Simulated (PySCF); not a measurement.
## Removing the step error of a finite difference

System: BiCl3, singlet, at a GFN2-xTB geometry (such geometries of metal compounds can be far from the true shape) (core potentials on Bi). Level: HF/def2-SVP, polarisability (PySCF). Sums are taken with unrounded values, so a last digit can differ.

Second differences of the energy in a field along z gave a polarisability along z of 53.675 bohr³ at step 0.005 and 53.740 bohr³ at step 0.02 (atomic units).

Problem. Extrapolate to zero step.

Solution. The leading error of a symmetric difference goes as h², so A(h) = A0 + c h². Then c = (53.740 - (53.675))/(0.02² - 0.005²) = 174 (atomic units) and A0 = 53.675 - c × 0.005² = 53.671 bohr³. The analytic value from the same program and level is 53.671 bohr³: the smaller step missed it by 0.004, the extrapolation by 0.000.
